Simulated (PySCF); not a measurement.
Predicted microwave data (PBE0/pcSseg-1 in PySCF (dipole) on a GFN2-xTB geometry, gas phase) for one isomer of C6H11NSi2:

- Rotational constants: A = 4014, B = 495.4, C = 469.0 MHz
- Dipole components: |μa| = 0.39 D, |μb| = 0.13 D, |μc| = 0.86 D
- Inertial defect: -68.54 u·Å²
- κ: -0.99

**Question.** Which candidate fits, each taken in the one conformer that was computed?
A. `[CH3:1][CH2:2][C@H:3]([SiH3:4])[SiH2:5][C:6]#[C:7][C:8]#[N:9]` with C1–C2–C3–Si4 -173°, C2–C3–Si5–C6 171°
B. `[CH:1]#[C:2][CH2:3][CH2:4][CH2:5][SiH2:6][SiH2:7][C:8]#[N:9]` with C2–C3–C4–C5 66°, C3–C4–C5–Si6 -172°, C4–C5–Si6–Si7 62°, C5–Si6–Si7–C8 31°
C. `[CH2:1]=[CH:2][C:3]1=[CH:4][Si@H:5]([NH:6][SiH3:7])[CH:8]=[CH:9]1` with C1–C2–C3–C4 -179°, C4–Si5–N6–Si7 173°
D. `[SiH3:1][NH:2][SiH2:3][c:4]1[cH:5][cH:6][cH:7][cH:8][cH:9]1` with Si1–N2–Si3–C4 -170°, N2–Si3–C4–C5 -143°
E. `[SiH3:1][SiH2:2][NH:3][c:4]1[cH:5][cH:6][cH:7][cH:8][cH:9]1` with Si1–Si2–N3–C4 62°, Si2–N3–C4–C5 4°

**Answer.** C. It is C=CC1=C[Si@H](N[SiH3])C=C1, a near-prolate asymmetric top, point group C1. The candidates at the same level (rigid rotor, commonest isotopes):

```tsv
SMILES	A (MHz)	B (MHz)	C (MHz)	μa (D)	μb (D)	μc (D)	Δ (u·Å²)	point group	rotor
C#CCCC[SiH2][SiH2]C#N	1359	799.3	558.6	1.21	3.65	0.76	-99.36	C1	asymmetric top
CC[C@H]([SiH3])[SiH2]C#CC#N	2154	490.3	415.4	5.19	0.81	0.05	-48.74	C1	near-prolate asymmetric top
C=CC1=C[Si@H](N[SiH3])C=C1	4014	495.4	469.0	0.39	0.13	0.86	-68.54	C1	near-prolate asymmetric top
[SiH3]N[SiH2]c1ccccc1	3530	512.9	462.1	0.88	0.62	0.67	-34.90	C1	near-prolate asymmetric top
[SiH3][SiH2]Nc1ccccc1	2434	623.5	547.9	0.45	0.94	0.29	-95.76	C1	near-prolate asymmetric top
```

`[SiH3][SiH2]Nc1ccccc1` has A 39 % too low; `[SiH3]N[SiH2]c1ccccc1` has A 12 % too low; `CC[C@H]([SiH3])[SiH2]C#CC#N` has A 46 % too low; `C#CCCC[SiH2][SiH2]C#N` has A 66 % too low. No structure here is proved a minimum.

Cost: 5 timed runs behind this (PBE0/pcSseg-1 NMR shielding; inputs of 20 atoms) needed 37 s to 2 min of wall time each (median 54 s), on one thread of Arm Neoverse N1 or Arm Neoverse V2 (where recorded). Some hosts were shared, so the times are rough.
